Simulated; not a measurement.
All-electron atom: neutral fermium in [Rn] 5f12 7s2.

Calculated with a radial shooting solver on a logarithmic mesh with Libxc functionals: scalar-relativistic Kohn-Sham, PBEsol, spin-polarised, spherical densities, point nucleus; open shells are filled with parallel spins first (spin-orbit coupling, left out, can overturn this in heavy ions).

Energy parts (hartree):
total: -34725.6031
kinetic: 42674.3491
electron-nucleus: -89623.7578
Hartree: 12766.7917
exchange-correlation: -542.9861

Orbitals (lengths in bohr, moments of r in powers of bohr; <r^-3> diverges for s and p1/2; r(max) is where P^2 peaks; r(90%) holds 90 % of the orbital's charge):
| orbital | occ. | eigenvalue (hartree) | r(max) | <r^-3> | <1/r> | r(90%) |
|---|---|---|---|---|---|---|
| 1s down | 1 | -5253.277 | 0.006889 | - | 145.0 | 0.0224 |
| 1s up | 1 | -5253.277 | 0.006889 | - | 145.0 | 0.0224 |
| 2s up | 1 | -1015.031 | 0.04215 | - | 34.16 | 0.0788 |
| 2s down | 1 | -1015.031 | 0.04215 | - | 34.16 | 0.0788 |
| 2p up | 3 | -813.6540 | 0.03708 | 68410 | 26.91 | 0.0789 |
| 2p down | 3 | -813.6535 | 0.03708 | 68410 | 26.91 | 0.0789 |
| 3s up | 1 | -262.8454 | 0.1202 | - | 12.45 | 0.191 |
| 3s down | 1 | -262.8352 | 0.1202 | - | 12.45 | 0.191 |
| 3p up | 3 | -208.0820 | 0.1253 | 17160 | 10.45 | 0.204 |
| 3p down | 3 | -208.0711 | 0.1253 | 17160 | 10.45 | 0.204 |
| 3d up | 5 | -167.0561 | 0.1029 | 1750 | 9.592 | 0.193 |
| 3d down | 5 | -167.0473 | 0.1029 | 1750 | 9.592 | 0.193 |
| 4s up | 1 | -70.04705 | 0.2666 | - | 5.454 | 0.399 |
| 4s down | 1 | -70.04013 | 0.2666 | - | 5.453 | 0.399 |
| 4p up | 3 | -52.25077 | 0.2896 | 4714 | 4.665 | 0.439 |
| 4p down | 3 | -52.24480 | 0.2896 | 4714 | 4.665 | 0.439 |
| 4d up | 5 | -36.62545 | 0.2920 | 445.3 | 4.207 | 0.464 |
| 4d down | 5 | -36.61877 | 0.2920 | 445.3 | 4.207 | 0.464 |
| 4f up | 7 | -20.81926 | 0.2496 | 102.7 | 3.869 | 0.467 |
| 4f down | 7 | -20.80913 | 0.2496 | 102.7 | 3.869 | 0.467 |
| 5s up | 1 | -16.08364 | 0.5422 | - | 2.524 | 0.797 |
| 5s down | 1 | -16.05305 | 0.5420 | - | 2.526 | 0.797 |
| 5p up | 3 | -10.38157 | 0.6084 | 1219 | 2.136 | 0.914 |
| 5p down | 3 | -10.34314 | 0.6081 | 1221 | 2.138 | 0.913 |
| 5d up | 5 | -5.03437 | 0.6783 | 96.55 | 1.793 | 1.08 |
| 5d down | 5 | -4.99048 | 0.6778 | 96.77 | 1.795 | 1.08 |
| 6s up | 1 | -2.22865 | 1.137 | - | 1.065 | 1.78 |
| 6s down | 1 | -2.19096 | 1.138 | - | 1.061 | 1.79 |
| 6p up | 3 | -0.92966 | 1.394 | 177.2 | 0.8057 | 2.34 |
| 6p down | 3 | -0.90389 | 1.399 | 173.9 | 0.8000 | 2.36 |
| 5f up | 7 | -0.20291 | 0.8253 | 11.37 | 1.211 | 1.81 |
| 5f down | 5 | -0.16201 | 0.8252 | 11.23 | 1.202 | 1.85 |
| 7s up | 1 | -0.15124 | 3.173 | - | 0.3273 | 5.66 |
| 7s down | 1 | -0.14832 | 3.206 | - | 0.3239 | 5.72 |

The highest occupied level is 7s down at -4.036 eV. The density falls to 0.001 e/bohr^3 at r = 5.00 bohr. For comparison, the ionisation energy in NIST's Atomic Spectra Database is 6.5 eV (semi-empirical). In exact Kohn-Sham theory the highest level is minus the ionisation energy, but local and semilocal functionals leave it too shallow, through self-interaction and a potential that decays too fast; potentials with the right tail come closer.

The run behind this took 0.53 s of wall time on one thread (processor not recorded).
